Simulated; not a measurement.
The aim was a calculation of C$_{4}$H$_{12}$Cl$_{2}$Ga$_{2}$, singlet, geometry from GFN2-xTB (such geometries of metal compounds can be far from the true shape) with B3LYP/STO-3G run with an electronic-structure code.

The input:
Input:
```yaml
crystal:
  periodic: [false, false, false]
  atoms:
    - {symbol: Ga, position_ang: [1.69837342, -0.03679601, -0.00670503]}
    - {symbol: Ga, position_ang: [-1.69837342, 0.03679601, 0.00670503]}
    - {symbol: Cl, position_ang: [0.03461156, 1.59294870, -0.00245489]}
    - {symbol: C, position_ang: [2.45233246, -0.05309901, 1.87617664]}
    - {symbol: H, position_ang: [3.04544600, -0.95272704, 2.06073793]}
    - {symbol: H, position_ang: [1.63910002, -0.02799986, 2.60801407]}
    - {symbol: H, position_ang: [3.09646755, 0.81151486, 2.05661027]}
    - {symbol: C, position_ang: [2.43758086, -0.05313688, -1.89538195]}
    - {symbol: H, position_ang: [3.05304972, -0.93812240, -2.07676662]}
    - {symbol: H, position_ang: [3.05686215, 0.82680913, -2.08852664]}
    - {symbol: H, position_ang: [1.61821274, -0.05614940, -2.62073296]}
    - {symbol: Cl, position_ang: [-0.03461156, -1.59294870, 0.00245489]}
    - {symbol: C, position_ang: [-2.43758086, 0.05313688, 1.89538195]}
    - {symbol: H, position_ang: [-3.05686215, -0.82680913, 2.08852664]}
    - {symbol: H, position_ang: [-3.05304972, 0.93812240, 2.07676662]}
    - {symbol: H, position_ang: [-1.61821274, 0.05614940, 2.62073296]}
    - {symbol: C, position_ang: [-2.45233246, 0.05309901, -1.87617664]}
    - {symbol: H, position_ang: [-3.09646755, -0.81151486, -2.05661027]}
    - {symbol: H, position_ang: [-1.63910002, 0.02799986, -2.60801407]}
    - {symbol: H, position_ang: [-3.04544600, 0.95272704, -2.06073793]}
basis:
  gaussian:
    orbitals: STO-3G
hamiltonian:
  xc: b3lyp
accuracy: tight
```

The log (banner, timings and long lists left out):

```
Error: YAML parse error: error: line 29 column 1: unknown variant `tight`, expected one of low, medium, high
  --> <input>:29:1
   |
27 | hamiltonian:
28 |   xc: b3lyp
29 | accuracy: tight
   | ^ unknown variant `tight`, expected one of low, medium, high
```

Q: Diagnose this run.

A: accuracy has a value that isn't offered. The program stops before any SCF cycle: `Error: YAML parse error: error: line 29 column 1: unknown variant 'tight', expected one of low, medium, high`. Mend: low, medium or high.
```diff
   xc: b3lyp
-accuracy: tight
```
The mended run converges to -4872.73264 Eh.
